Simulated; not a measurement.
Values are calculated unless marked as measured or tabulated.
Ionisation of the curium ion Cm3+, [Rn] 5f7, to [Rn] 5f6 as the strength of local exchange is varied. Code: a radial shooting solver on a logarithmic mesh with Libxc functionals. Model: scalar-relativistic Kohn-Sham, Slater X-alpha exchange (alpha = 2/3 is LDA exchange), no correlation, spin-polarised, spherical densities, point nucleus; open shells are filled with parallel spins first (spin-orbit coupling, left out, can overturn this in heavy ions).

alpha	E(Cm3+) (hartree)	exchange (hartree)	IE (eV)	-e of the level emptied (eV)	<r> of it (bohr)
0.667	-31199.2942	-484.5651	38.565	30.980 (5f)	1.193
0.685	-31212.4899	-497.8587	39.090	31.472 (5f)	1.189
0.728	-31244.0363	-529.6614	40.359	32.664 (5f)	1.178
0.803	-31299.1376	-585.2855	42.622	34.796 (5f)	1.160
0.82	-31311.6411	-597.9209	43.143	35.288 (5f)	1.156
0.837	-31324.1497	-610.5664	43.668	35.784 (5f)	1.152
1.036	-31470.9548	-759.3408	50.038	41.838 (5f)	1.110
1.041	-31474.6524	-763.0965	50.203	41.996 (5f)	1.109

NIST Atomic Spectra Database: 37.7 +/- 0.4 eV (semi-empirical). The central value is not met in this range of alpha. Open shells are spherical and high-spin; term and fine-structure splittings are not resolved. Spin-orbit splitting is averaged out at the scalar-relativistic level.

Timing: 16 timed runs behind this took 0.44 to 0.5 s of wall time each (median 0.46 s), on one thread (processor not recorded).
